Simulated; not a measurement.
Task: The mean radii <r> (bohr) of the occupied orbitals of an atom or ion are listed with their occupations. All-electron calculation, scalar-relativistic Kohn-Sham, r2SCAN, spin-polarised, spherical densities, finite nucleus; meta-GGA in the generalised Kohn-Sham scheme; Fermi nuclear charge, rms radius of each element as measured or else 0.836 A^(1/3) + 0.57 fm. Program: a radial shooting solver on a logarithmic mesh with Libxc functionals.

| orbital | occ. | <r> |
|---|---|---|
| 1s down | 1 | 0.01322 |
| 1s up | 1 | 0.01322 |
| 2s up | 1 | 0.05546 |
| 2s down | 1 | 0.05546 |
| 2p up | 3 | 0.05197 |
| 2p down | 3 | 0.05197 |
| 3s up | 1 | 0.1428 |
| 3s down | 1 | 0.1427 |
| 3p up | 3 | 0.1474 |
| 3p down | 3 | 0.1473 |
| 3d up | 5 | 0.1342 |
| 3d down | 5 | 0.1341 |
| 4s up | 1 | 0.3032 |
| 4s down | 1 | 0.3035 |
| 4p up | 3 | 0.3241 |
| 4p down | 3 | 0.3245 |
| 4d up | 5 | 0.3307 |
| 4d down | 5 | 0.3312 |
| 4f up | 7 | 0.3147 |
| 4f down | 4 | 0.3154 |

Name the element and its charge. Open shells, if any, are filled with parallel spins first.

Result: Z = 94, plutonium, charge +37: Pu37+ in [Kr] 4d10 4f11. The 1s radius gives Z: for a bare nucleus <r> = (2 gamma + 1)/(2Z) with gamma = sqrt(1 - (Z/c)^2), 0.01306 bohr for Z = 94, and screening makes it slightly larger (0.01322 here). The occupations add up to 57, and the charge is Z minus that.

Run time: the run behind this needed 0.2 s of wall time on one thread (processor not recorded).
